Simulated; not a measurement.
A nudged elastic band was laid between two geometries of CH₃FNSi (7 atoms, charge -1, multiplicity 1).

Theory: RKS revPBE-D4/6-31G* in the program.

| Quantity | Value |
| --- | --- |
| movable images | 7 |
| climbing image | yes |
| spring | 5.0 eV/Å² |
| optimiser | quadratic models (default) |
| start path | IDPP |
| force threshold | 0.05 eV/Å |
| iteration limit | 60 |
| end points | relaxed |

Initial state:

```xyz
7
Properties=species:S:1:pos:R:3
N 0.819 0.749 -1.359
C -0.023 0.607 -0.367
Si 0.072 -0.523 1.216
F -1.539 -0.363 1.768
H 1.556 0.016 -1.241
H -0.851 1.362 -0.388
H -0.033 -1.849 0.372
```

Final state:

```xyz
7
Properties=species:S:1:pos:R:3
N 0.488 0.618 -1.396
C 0.085 0.790 -0.164
Si -0.868 -0.475 0.958
F -0.532 -1.853 -0.012
H 0.297 -0.387 -1.607
H 0.219 1.835 0.217
H 0.311 -0.528 2.004
```

What changes between the two ends?

No bond is made or broken. The dihedral N1–C2–Si3–F4 goes from -168 to 16°.

Give the energies along the band, and the barrier.

The run converged. The highest image is number 5 of 0 to 8, 5.5 kcal/mol above the first end and 8.4 kcal/mol above the last; the last end lies 2.9 kcal/mol below the first. A vibrational analysis at the climbing image gives one clearly imaginary mode, 168i cm⁻¹: a first-order saddle point. Limits of this set-up: an anion without diffuse functions, the dipole of an ion depends on the origin.

```
image  path coordinate (Å)  energy (kcal/mol)  dihedral N1–C2–Si3–F4 (°)
    0                 0.00                0.0                       -168
    1                 0.53                0.2                       -151
    2                 1.05                0.8                       -132
    3                 1.58                2.4                       -110
    4                 2.10                4.5                        -85
    5                 2.63                5.5                        -60
    6                 3.29                3.5                        -33
    7                 3.96               -0.8                         -9
    8                 4.62               -2.9                         16
```

What is the geometry of the highest image?


```xyz
7
Properties=species:S:1:pos:R:3
N 0.098 0.585 -1.426
C 0.213 0.832 -0.154
Si 0.070 -0.431 1.400
F -1.545 -0.924 1.093
H -0.030 -0.448 -1.509
H 0.366 1.923 0.055
H 0.828 -1.537 0.542
```

What are the harmonic wavenumbers there?

168i, 173, 346, 527, 563, 683, 752, 803, 1148, 1212, 1417, 1566, 1692, 2812, 3176 cm⁻¹.

Time of the run: 110 s on 1 CPU thread of a shared host.
